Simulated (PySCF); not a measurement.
2,2-dichloroethyl(fluoro)silane (C2H5Cl2FSi), SMILES F[SiH2]CC(Cl)Cl. Heavy atoms are numbered as in [F:1][SiH2:2][CH2:3][CH:4]([Cl:5])[Cl:6]. Hydrogens are named by the atom that carries them.

The structure is a stationary point at ωB97X-D3(BJ)/def2-SVP. The values are those of a single conformer.

Level of theory: PBE0/def2-TZVP (PySCF).

ESP charges are fitted to the potential on shells at 1.4 to 2.0 van der Waals radii. Atomic charges (e), one atom of each kind:

```csv
atom,IAO,ESP fit,Mulliken,Löwdin,meta-Löwdin
F1,-0.55,-0.30,-0.33,-0.03,-0.51
Si2 (SiH2),1.10,0.59,0.47,0.19,0.94
C3 (CH2),-0.59,-0.31,-0.34,-0.42,-0.47
C4 (CH),-0.08,-0.27,0.00,-0.78,-0.01
Cl5,-0.07,-0.05,-0.10,0.32,-0.09
H on Si2,-0.14,-0.09,-0.02,-0.03,-0.10
H on C3,0.18,0.16,0.15,0.16,0.15
H on C4,0.18,0.25,0.16,0.14,0.15
```

Computed Mayer and Wiberg (Löwdin basis) orders of the bonds:
| bond | Mayer | Wiberg |
|---|---|---|
| F1–Si2 | 1.06 | 1.68 |
| Si2–C3 | 0.95 | 1.10 |
| C3–C4 | 1.02 | 1.32 |
| C4–Cl5 | 1.09 | 1.65 |
| C4–Cl6 | 1.04 | 1.59 |
